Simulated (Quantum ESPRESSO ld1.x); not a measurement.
All-electron atom: the berkelium ion Bk3+ in [Rn] 5f(up 4.5, down 3.5) (fractional occupations, a model configuration). Method: scalar-relativistic Kohn-Sham, LDA (Slater exchange, Perdew-Wang correlation), spin-polarised, spherical densities, point nucleus; computed with ld1.x of Quantum ESPRESSO 7.5.

Normalised radial functions P(r) = r R(r), r in bohr:

| r | 6s up | 5f down |
|---|---|---|
| 0.002583 | 0.1299 | 0.0000 |
| 0.003473 | 0.1408 | 0.0000 |
| 0.004632 | 0.1443 | 0.0000 |
| 0.006228 | 0.1353 | 0.0000 |
| 0.008307 | 0.1082 | 0.0001 |
| 0.01117 | 0.0558 | 0.0003 |
| 0.0149 | -0.0200 | 0.0008 |
| 0.02003 | -0.1132 | 0.0021 |
| 0.02671 | -0.1910 | 0.0057 |
| 0.03591 | -0.2092 | 0.0147 |
| 0.0479 | -0.1202 | 0.0350 |
| 0.0644 | 0.0782 | 0.0792 |
| 0.08589 | 0.2669 | 0.1590 |
| 0.1155 | 0.2565 | 0.2861 |
| 0.1553 | -0.0512 | 0.4334 |
| 0.2071 | -0.3802 | 0.5168 |
| 0.2784 | -0.2816 | 0.4207 |
| 0.3713 | 0.2626 | 0.0855 |
| 0.4992 | 0.5942 | -0.4202 |
| 0.6658 | 0.1433 | -0.8428 |
| 0.8952 | -0.6960 | -0.9987 |
| 1.194 | -1.0638 | -0.8730 |
| 1.605 | -0.8042 | -0.6037 |
| 2.141 | -0.3677 | -0.3436 |
| 2.879 | -0.0951 | -0.1501 |
| 3.839 | -0.0133 | -0.0481 |
| 5.162 | -0.0007 | -0.0093 |

6s up: eigenvalue -83.058 eV, 5 radial nodes at r = 0.0139, 0.0580, 0.149, 0.327, 0.701 bohr, <r> = 1.31 bohr, 90 % of the charge inside 1.86 bohr. 5f down: eigenvalue -31.772 eV, 1 radial node at r = 0.392 bohr, <r> = 1.16 bohr, 90 % of the charge inside 1.85 bohr.

The run behind this needed 0.95 s on one thread of Intel Xeon at 2.6 GHz. The host was shared with other jobs, which can slow a run.
